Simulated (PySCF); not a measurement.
Cr(Bz)(CO)3 (C₉H₆CrO₃), SMILES [O+]#[C-]->[Cr](<-[C-]#[O+])<-[C-]#[O+].c1ccccc1 (of its parts, which are bonded in the computed structure), neutral, multiplicity 1. Atoms are numbered in the order given.

```xyz
19

Cr     0.0000     0.0000     0.1089
C      1.2305    -0.7104    -1.6226
C      0.0000    -1.4089    -1.6045
C     -1.2305    -0.7104    -1.6226
C     -1.2201     0.7044    -1.6045
C      0.0000     1.4208    -1.6226
C      1.2201     0.7044    -1.6045
H      2.1737    -1.2550    -1.5882
H      0.0000    -2.4990    -1.5588
H     -2.1737    -1.2550    -1.5882
H     -2.1642     1.2495    -1.5588
H      0.0000     2.5099    -1.5882
H      2.1642     1.2495    -1.5588
O      2.1352     1.2328     1.8199
C      1.3030     0.7523     1.1799
O      0.0000    -2.4655     1.8199
C      0.0000    -1.5046     1.1799
O     -2.1352     1.2328     1.8199
C     -1.3030     0.7523     1.1799
```
Charge 0, spin multiplicity 1.

The structure is a stationary point at B3LYP-D3(BJ)/def2-SVP. The spin state was assumed, not searched. The isomer is the one that the SMILES or the coordinates give; other isomers of the formula were not compared.

Level of theory: PySCF with B3LYP-D3(BJ)/def2-SVP.

Frequencies are harmonic and unscaled.

Modes within 1.5 cm⁻¹ of each other (mostly degenerate sets) share a row, with their intensities summed.

| mode | ν (cm⁻¹) | IR (km/mol) | moving atoms (share of kinetic energy) |
|---|---|---|---|
| 1 | 23 | 0.0 | C 60 %, O 25 %, H 14 % |
| 2–3 | 90 | 0.7 | O 86 %, C 13 % |
| 4 | 105 | 1.4 | O 78 %, C 15 % |
| 5–6 | 127 | 0.0 | O 40 %, C 36 %, Cr 17 % |
| 7 | 297 | 17.3 | C 57 %, Cr 20 %, O 15 % |
| 8–9 | 320 | 5.5 | C 73 %, H 12 %, O 9 % |
| 10 | 405 | 0.0 | C 78 %, O 22 % |
| 11–12 | 419 | 5.2 | C 78 %, H 20 % |
| 13 | 471 | 27.6 | C 44 %, O 36 %, Cr 21 % |
| 14–15 | 477 | 1.8 | C 58 %, O 35 % |
| 16–17 | 546 | 43.9 | C 71 %, Cr 16 %, O 12 % |
| 18–19 | 618 | 12.7 | C 89 %, H 8 % |
| 20–21 | 651 | 108.3 | C 63 %, Cr 27 %, O 9 % |
| 22 | 668 | 15.4 | C 84 %, H 16 % |
| 23 | 683 | 129.3 | C 61 %, Cr 26 % |
| 24 | 792 | 11.2 | H 83 %, C 14 % |
| 25–26 | 875 | 4.7 | H 79 %, C 20 % |
| 27–28 | 968 | 1.5 | H 79 %, C 21 % |
| 29 | 984 | 3.5 | H 58 %, C 41 % |
| 30 | 1003 | 2.6 | C 79 %, H 21 % |
| 31 | 1029 | 4.2 | C 77 %, H 23 % |
| 32–33 | 1032 | 3.7 | H 54 %, C 45 % |
| 34–35 | 1161 | 0.0 | H 85 %, C 15 % |
| 36 | 1164 | 0.0 | H 99 % |
| 37 | 1351 | 0.0 | H 79 %, C 21 % |
| 38 | 1431 | 0.0 | C 99 % |
| 39–40 | 1476 | 12.0 | C 54 %, H 46 % |
| 41–42 | 1560 | 0.1 | C 85 %, H 15 % |
| 43–44 | 2042 | 1840.7 | C 59 %, O 41 % |
| 45 | 2095 | 1109.8 | C 59 %, O 41 % |
| 46 | 3203 | 1.1 | H 92 %, C 8 % |
| 47–48 | 3207 | 2.1 | H 92 %, C 8 % |
| 49–50 | 3226 | 2.6 | H 91 %, C 9 % |
| 51 | 3231 | 0.6 | H 91 %, C 9 % |
